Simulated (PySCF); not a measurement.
# A single-point calculation

[Lu(CO)]3+ (singlet in the valence; each metal's 4f electrons, 14 of them, lie in its core potential, out of spins and levels). PySCF 2.14.0, RKS r2SCAN, Lu lcecp-1-SVP with ECP60, C def2-SVP, O def2-SVP; non-relativistic Hamiltonian with scalar-relativistic core potentials where named; density fitting; no spin-orbit coupling. Purpose: level r2SCAN.

```python
mol = gto.M(atom='''
Lu     0.00000     0.00000    -0.51322
C      0.00000     0.00000     1.96811
O      0.00000     0.00000     3.07863''',
    basis={'Lu': 'lcecp-1-SVP', 'C': 'def2-SVP', 'O': 'def2-SVP'},
    ecp={'Lu': 'lcecp-1-SVP'},
    charge=3, spin=0)
mf = dft.RKS(mol, xc='R2SCAN')
mf.grids.atom_grid = (75, 302)  # f atoms: unpruned, at least (60, 302)
mf = mf.density_fit()  # fitting sets: Lu AutoAux, C def2-universal-JKFIT, O def2-universal-JKFIT
mf.conv_tol = 1e-08; mf.max_cycle = 55
mf.kernel(dm0)  # dm0: converged density of the relaxed state
mf.nuc_grad_method().kernel()
```

Run from Python with OMP_NUM_THREADS=2; the lines above give its settings. Where DIIS fails, smearing, a level shift and second-order steps follow.
It took 1.9 s on 2 threads of Intel(R) Xeon(R) Platinum 8559C (Emerald Rapids), with other jobs on the host, from an already converged density.

Q: Where do the frontier levels lie, over both spins?

A: HOMO -28.09 eV, LUMO -21.99 eV. The 4f levels lie in the core potential and are missing.

Q: What are the Mulliken charges and spins?

A: 
```tsv
atom	charge (e)	spin (e)
Lu1	2.612	0.000
C2	0.069	0.000
O3	0.320	0.000
```

Q: What forces act on the atoms (eV/Å)?

A: 
```
Lu   0.00  0.00 -0.07
C    0.00  0.00 -0.73
O    0.00  0.00  0.80
```
Forces carry noise of the integration grid, about 0.01 to 0.03 eV/Å.

The geometry was relaxed with PBE0 (Lu lcecp-1-SVP with ECP60, C def2-SVP, O def2-SVP).

An lcecp potential fixes the number of 4f electrons, so in runs with it no electron can move into or out of that shell.
